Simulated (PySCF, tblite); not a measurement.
Isomers of C7H11PS. Computed with GFN2-xTB (tblite): harmonic, unscaled wavenumbers at the GFN2-xTB geometry, gas phase. Against measured fundamentals such values can be off by several per cent, at times by over 20. Modes of hydrogen on phosphorus can be 10 to 20 % off. One conformer each.

Electronic energies: PBE0/pcSseg-1 single points on the GFN2-xTB geometries (PySCF, gas phase).

| SMILES | electronic energy, lowest = 0 (kJ/mol) |
| --- | --- |
| C=C[C@@H]1C[P@@H](=S)[C@@H]1C=C | 138.3 |
| Cc1cpc(C(C)C)s1 | 0.0 |
| S=[P@]1(C2CC2)C=CCC1 | 23.8 |
| C#CCP1CCSCC1 | 181.6 |
| CC(C)(C)c1pccs1 | 12.3 |
| Cc1csc(C(C)C)p1 | 4.3 |

Q: How do GFN2-xTB zero-point energies change the relative energies?

A: 
| SMILES | ZPE (kJ/mol) | of it from modes above 1550 cm⁻¹ | electronic (kJ/mol) | with ZPE, lowest = 0 (kJ/mol) | lowest mode (cm⁻¹) | rings |
| --- | --- | --- | --- | --- | --- | --- |
| Cc1cpc(C(C)C)s1 | 421.3 | 198.8 | 0.0 | 0.0 | 37 | 1 |
| Cc1csc(C(C)C)p1 | 421.2 | 199.0 | 4.3 | 4.1 | 34 | 1 |
| CC(C)(C)c1pccs1 | 421.7 | 200.1 | 12.3 | 12.7 | 26 | 1 |
| S=[P@]1(C2CC2)C=CCC1 | 420.7 | 209.3 | 23.8 | 23.2 | 33 | 2 |
| C=C[C@@H]1C[P@@H](=S)[C@@H]1C=C | 409.9 | 214.9 | 138.3 | 126.9 | 55 | 1 |
| C#CCP1CCSCC1 | 412.7 | 210.1 | 181.6 | 173.0 | 42 | 1 |

The zero-point energies span 11.8 kJ/mol, from `C=C[C@@H]1C[P@@H](=S)[C@@H]1C=C` to `CC(C)(C)c1pccs1`. The order is unchanged.

Q: And how do the electronic energies of GFN2-xTB itself compare?

A: `Cc1cpc(C(C)C)s1` 7.2; `Cc1csc(C(C)C)p1` 10.6; `CC(C)(C)c1pccs1` 12.2; `S=[P@]1(C2CC2)C=CCC1` 0.0; `C=C[C@@H]1C[P@@H](=S)[C@@H]1C=C` 96.3; `C#CCP1CCSCC1` 163.4 kJ/mol, lowest = 0. Against the energies above, taken from the same isomer `Cc1cpc(C(C)C)s1`, the largest difference is 49.2 kJ/mol.

Q: What do entropy and thermal enthalpy add at 298.15 K and 1 bar (rigid rotor, harmonic oscillator, one conformer each)?

A: 
```tsv
SMILES	point group	symmetry number	S (J/(mol K))	H − H(0) (kJ/mol)	ZPE + H − H(0) − TS (kJ/mol)
Cc1cpc(C(C)C)s1	Cs	1	434.0	31.21	323.2
Cc1csc(C(C)C)p1	Cs	1	437.4	31.36	322.1
CC(C)(C)c1pccs1	Cs	1	417.3	29.70	327.0
S=[P@]1(C2CC2)C=CCC1	C1	1	418.8	28.69	324.5
C=C[C@@H]1C[P@@H](=S)[C@@H]1C=C	C1	1	427.1	30.23	312.8
C#CCP1CCSCC1	C1	1	423.2	30.30	316.8
```

Wall-clock times with 20 atoms in the input, where recorded: PBE0/pcSseg-1 NMR shielding in PySCF (6 runs), 37 s to 2.4 min each. They ran on one thread of Arm Neoverse V1 (where recorded). Some hosts were shared with other jobs, which can slow a run.
